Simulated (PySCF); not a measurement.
A PySCF script (with the pyscf-properties extension) for the NMR shieldings of `C1[SiH2][S][GeH2][SiH2]1`, CH₈GeSSi₂, on a GFN2-xTB geometry:

```python
import basis_set_exchange as bse
import numpy as np
from pyscf import gto, dft
from pyscf.prop import nmr

atoms = """
C    -1.164166   -0.752787    0.287362
Si   -1.390623    1.127719    0.048119
S     0.415946    2.127498    0.641053
Ge    1.871107    0.539492    0.028024
Si    0.525060   -1.366188   -0.343146
H    -1.984015   -1.281991   -0.193175
H    -1.238974   -0.974432    1.352780
H    -1.650070    1.414171   -1.363605
H    -2.413561    1.676851    0.927854
H     2.641901    1.126178   -1.148654
H     2.924652    0.567257    1.125003
H     0.996156   -2.538244    0.397094
H     0.462201   -1.665038   -1.776437
"""
names = dict.fromkeys(["C", "Si", "S", "Ge", "H"], "pcSseg-1")
basis = {el: gto.basis.parse(bse.get_basis(n, elements=[el], fmt="nwchem")) for el, n in names.items()}
mol = gto.M(atom=atoms, basis=basis, charge=0, verbose=0)
mf = dft.RKS(mol, xc="PBE0")
mf.grids.level = 2
mf.grids.alignment = dft.numint.BLKSIZE   # the property module wants whole blocks of grid points
mf.conv_tol = 1e-9
mf.kernel()

calc = nmr.RKS(mf)   # GIAO
C = mf.mo_coeff
Co = C[:, mf.mo_occ > 0]
resp = mf.gen_response(singlet=True, hermi=2)
def vind(x):   # induced exchange potential for any number of trial vectors
    d = np.einsum("pi,xij,qj->xpq", C, 2 * x.reshape(-1, C.shape[1], Co.shape[1]), Co, optimize=True)
    return np.einsum("xpq,pi,qj->xij", resp(d - d.transpose(0, 2, 1)), C, Co, optimize=True).ravel()
mo1, _ = nmr.rhf.solve_mo1(calc, with_cphf=vind)
sigma = calc.kernel(mo1)
for i, s in enumerate(sigma):   # ppm
    w = np.linalg.eigvalsh((s + s.T) / 2)
    print("%2d %-2s iso %8.1f  s11 %8.1f  s22 %8.1f  s33 %8.1f" % (i, mol.atom_pure_symbol(i), w.mean(), *w))
```

**Question.** What does it print?

**Answer.** 
```
 0 C  iso    191.0  s11    177.0  s22    188.1  s33    207.8
 1 Si iso    359.2  s11    270.7  s22    390.2  s33    416.8
 2 S  iso    819.6  s11    739.9  s22    836.3  s33    882.7
 3 Ge iso   1481.6  s11   1323.6  s22   1423.5  s33   1697.7
 4 Si iso    416.1  s11    374.8  s22    406.1  s33    467.4
 5 H  iso     31.3  s11     25.1  s22     27.7  s33     41.1
 6 H  iso     31.6  s11     26.4  s22     28.0  s33     40.3
 7 H  iso     26.9  s11     22.2  s22     24.4  s33     34.0
 8 H  iso     26.4  s11     21.6  s22     24.1  s33     33.5
 9 H  iso     26.8  s11     19.3  s22     21.6  s33     39.3
10 H  iso     26.7  s11     19.4  s22     21.7  s33     39.2
11 H  iso     27.4  s11     23.3  s22     24.7  s33     34.3
12 H  iso     27.6  s11     23.5  s22     25.0  s33     34.2
```

These numbers come from an equivalent density-fitted implementation of the same equations, which agrees with the script to about 0.01 ppm for H and up to a few tenths of a ppm for heavy atoms, so last digits may differ.

Relativistic effects, spin–orbit coupling among them, are left out; they matter for Ge and for the light atoms bonded to it.

Size and cost of the density-fitted run: 170 basis functions, 44 s wall time on 1 thread of an Arm Neoverse N1, shared host; peak memory 0.77 GiB.
